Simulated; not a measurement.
`C=N[SiH2]F` + HBr → `C=N[SiH2]Br` + H–F at 700 K and 1 bar (ligand exchange at the Si–F bond).

Gas-phase electronic energies from the program, PBE0-D4/def2-TZVP geometries. CCSD(T)/CBS adds triple-zeta CCSD(T) − MP2 to the extrapolated MP2 energy (def2 sets, frozen cores). This one scheme is used for every species. For Br outer-core shells are correlated without core-valence functions, which leaves a few kJ/mol of doubt a bond. Scalar relativity is left out up to krypton. One conformer a species, not always the lowest.

```tsv
species	CCSD(T)/CBS energy (Eh)	H − E (kJ/mol)	S (J/(mol·K))
`C=N[SiH2]F`	-484.08456	192.5	390.9
HBr	-2573.91920	36.5	223.7
`C=N[SiH2]Br`	-2957.59030	190.2	418.9
H–F	-100.39570	45.2	198.5
```

H − E and S are ideal-gas, rigid-rotor, harmonic terms from PBE0-D4/def2-TZVP, for one conformer and one mirror image of each species. 1 Eh = 2625.50 kJ/mol, R = 8.31446 J/(mol·K).

By hand: ΔE, ΔH, ΔS and ΔG.

ΔE = (-2957.59030) + (-100.39570) − (-484.08456) − (-2573.91920) = 0.01776 Eh = 46.6 kJ/mol. Δ(H − E) = 190.2 + 45.2 − 192.5 − 36.5 = 6.4, so ΔH = 53.0 kJ/mol. ΔS = 418.9 + 198.5 − 390.9 − 223.7 = 2.8 J/(mol·K). ΔG = 53.0 − 700 × (2.8)/1000 = 51.0 kJ/mol.

By hand: the equilibrium constant, and the temperature at which ΔG would vanish if ΔH and ΔS stayed fixed.

log₁₀ K = −ΔG/(RT ln 10) = -3.8. ΔG = 0 at ΔH/ΔS = 18929 K, far beyond where these terms or the molecules hold.

The number of gas molecules stays the same, so ΔS is small and ΔH decides. A doubt of 5 kJ/mol in ΔE shifts log₁₀ K by 0.4 here. Other conformers and mirror images would add mixing entropy, several J/(mol·K) or more a flexible species. These are equilibria of isolated gas molecules and say nothing of rates. Largest T1 diagnostic: 0.013 (customary marks: 0.02 for closed shells, 0.045 for open ones).

Wall-clock times of runs on species here (2 to 8 atoms): PBE0-D4/def2-TZVP relaxation (4 runs), 0.76 to 21 s each; PBE0-D4/def2-TZVP vibrational analysis (4 runs), 1.2 to 81 s each. They ran on 2 to 4 threads of AMD EPYC 7R13 or Arm Neoverse V2 (where recorded). Some hosts were shared with other jobs. The program was a development build.
